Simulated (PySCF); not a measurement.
Ga(Me)3 (C₃H₉Ga), SMILES [CH3][Ga]([CH3])[CH3]. Heavy atoms are numbered as in [Ga:1]([CH3:2])([CH3:6])[CH3:10]. Hydrogens are named by the atom that carries them.

Geometry: r2SCAN-D4/def2-SVP. The isomer is the one that the SMILES or the coordinates give; other isomers of the formula were not compared.

Level of theory: HF/def2-TZVP run with PySCF.

Atomic charges (e), one atom of each kind:

```
atom        IAO  Mulliken  meta-Löwdin  Löwdin
--------  -----  --------  -----------  ------
Ga1        1.04         ?         0.81    0.43
C2 (CH3)  -0.73         ?        -0.57   -0.50
H on C2    0.13         ?         0.10    0.12
```

### Question
Fill in the missing entries. (Estimate from the structure and the level; the computed values follow.)

### Answer

- Ga1, Mulliken: 0.72
- C2 (CH3), Mulliken: -0.60
- H on C2, Mulliken: 0.12
